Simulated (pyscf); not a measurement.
SnH₂ [singlet] + GeH₄ → H₃Ge–SnH₃, an insertion (singlet surface; Ge–H broken, Ge–Sn, H–Sn formed). PySCF, gas phase, ωB97X-D3(BJ)/def2-SVP geometries. Correlated levels are frozen-core, on RHF or UHF. ΔMP2 is the change of the MP2 total energy from the triple- to the quadruple-zeta basis. Energies in kcal/mol from the separated reactants.

Small-basis levels: PySCF, no dispersion term. Ge and Sn carry LANL2DZ with its core potential and no d polarisation functions; only H has the 6-31G* or 6-311+G** set. Misses of these rows therefore mix basis and method. AM1 to PM7: differences of heats of formation from MOPAC, which are fitted to 298 K values and so differ in kind from electronic energies by zero-point and thermal terms. Cost: rough CPU time at the saddle relative to B3LYP/6-31G*+LANL2DZ, from one job on a shared machine.

| level | barrier | reaction energy | cost |
|---|---|---|---|
| MP2/6-31G*+LANL2DZ | 24.1 | -25.4 | 0.1 |
| SVWN5/6-31G*+LANL2DZ | 1.4 | -35.6 | 0.8 |
| BP86/6-31G*+LANL2DZ | 11.1 | -28.4 | 1 |
| B3LYP/6-31G*+LANL2DZ | 18.2 | -25.5 | 1 |
| B3LYP/6-311+G**+LANL2DZ | 16.8 | -25.3 | 1 |
| PM3 | -2.6 | -36.9 | – |
| PM6 | 10.3 | -48.4 | – |
| CCSD(T)/def2-TZVPP + ΔMP2(QZVPP) | 9.0 | -30.3 | – |

Against the last row the barrier runs from -11.6 (PM3) to +15.1 kcal/mol (MP2/6-31G*+LANL2DZ). At PM3 this geometry lies under one side, so the entry may be no barrier of that level: it is a single point on another level's saddle. CCSD(T)/def2-TZVPP + ΔMP2(QZVPP) has limits of its own. On the reactant side the descent ends in a bound adduct, 8.2 kcal/mol under the separated species and 14.6 kcal/mol under the saddle at ωB97X-D3(BJ)/def2-TZVP. At ωB97X-D3(BJ)/def2-TZVP the barrier from the zero used here is 6.5 kcal/mol. One saddle was located; it need not be the lowest between these sides. The CCSD(T) − MP2 part came from the unnamed code, without density fitting, on the same reference. The frozen core leaves the outer d or s,p core shells of the metals and heavy elements correlated in the MP2 and CC values, and def2-TZVPP describes them poorly, which can shift differences by a few kcal/mol. In the def2 sets elements up to Kr have no core potential. In the def2 sets elements past Kr carry core potentials, without spin-orbit coupling.
